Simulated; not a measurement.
Q: Neutral radium, 88 electrons, occupied as [Rn] 7s2. Method: scalar-relativistic Kohn-Sham, exchange-only LDA, spin-unpolarised, spherical densities, finite nucleus; Fermi nuclear charge, rms radius 5.7211 fm; computed with a radial shooting solver on a logarithmic mesh with Libxc functionals. Some entries of the table are withheld. Estimate them.

orbital  occ.  eigenvalue (eV)  r(max) (bohr)  <1/r> (bohr^-1)
1s          2        -104038.6            (1)            113.4
2s          2        -19121.91        0.05170            26.70
2p          6        -16127.66        0.04365            22.82
3s          2        -4741.720         0.1460            9.873
3p          6        -3900.141         0.1476            8.769
3d         10        -3115.936         0.1204            8.179
4s          2        -1161.007         0.3261            4.292
4p          6        -885.4500         0.3465            3.814
4d         10        -590.2906         0.3504            3.442
4f         14        -271.0380         0.3076              (2)
5s          2        -240.6919         0.6884            1.895
5p          6        -158.0939         0.7650            1.636
5d         10         -67.8066         0.8821            1.321
6s          2         -33.8870          1.516           0.7796
6p          6         -15.5500          1.835           0.6104
7s          2          -2.6398          4.087           0.2585
6d          0          -0.6114            (3)              (4)
7p          0          -0.5269          6.115           0.1639

A: 
(1) 1s r(max) (bohr): 0.008793
(2) 4f <1/r> (bohr^-1): 3.086
(3) 6d r(max) (bohr): 3.134
(4) 6d <1/r> (bohr^-1): 0.2859

Time and hardware: the calculation behind this took 2.8 s on one thread (processor not recorded).
